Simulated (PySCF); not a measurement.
Atom-mapped SMILES (the numbers label the heavy atoms): `[Cl:1][Si:2]([Cl:3])([Cl:4])[c:5]1[cH:6][cH:7][cH:8][cH:9][cH:10]1` (H(Xn): hydrogen on atom n).

Relativity neglected, gas phase, a single conformation, fast rotation and ring inversion assumed for equivalent nuclei. NMR shieldings at B3LYP/pcSseg-1/GIAO; coordinates at the PBE0-D3(BJ)/def2-SVP level; PySCF 2.14.

Q: List the cross peaks expected in HSQC, COSY and HMBC spectra.

A: 

HSQC (one-bond C–H):
| δH | δC |
| --- | --- |
| 7.70 (H(C6)/H(C10)) | 139.7 (C6/C10) |
| 7.48 (H(C8)) | 138.8 (C8) |
| 7.43 (H(C7)/H(C9)) | 134.3 (C7/C9) |

COSY cross peaks (H two or three bonds apart, from the bond graph; peaks can be absent where the dihedral angle is near 90°):
| δH | δH |
| --- | --- |
| 7.70 (H(C6)/H(C10)) | 7.43 (H(C7)/H(C9)) |
| 7.48 (H(C8)) | 7.43 (H(C7)/H(C9)) |

HMBC (two and three bonds, from the bond graph):
| δH | δC |
| --- | --- |
| 7.70 (H(C6)/H(C10)) | 139.7 (C6/C10), 139.1 (C5), 138.8 (C8), 134.3 (C7/C9) |
| 7.48 (H(C8)) | 139.7 (C6/C10), 134.3 (C7/C9) |
| 7.43 (H(C7)/H(C9)) | 139.7 (C6/C10), 139.1 (C5), 138.8 (C8), 134.3 (C7/C9) |

Scale: ¹H and ¹³C against TMS (reference shieldings calculated alike).

Shifts are as computed. Against solution values, carbons near 30 ppm lie about +2 ppm off and those near 130 ppm about +6 ppm. Of 1211 compounds with measured shifts, 218 miss one by over three times the rms of a fit or turn the order of signals round; such compounds aren't used in these exercises.

Run time: the B3LYP/pcSseg-1 NMR shielding run behind this (15 atoms in its input) took 42 s of wall time on one thread (processor not recorded).
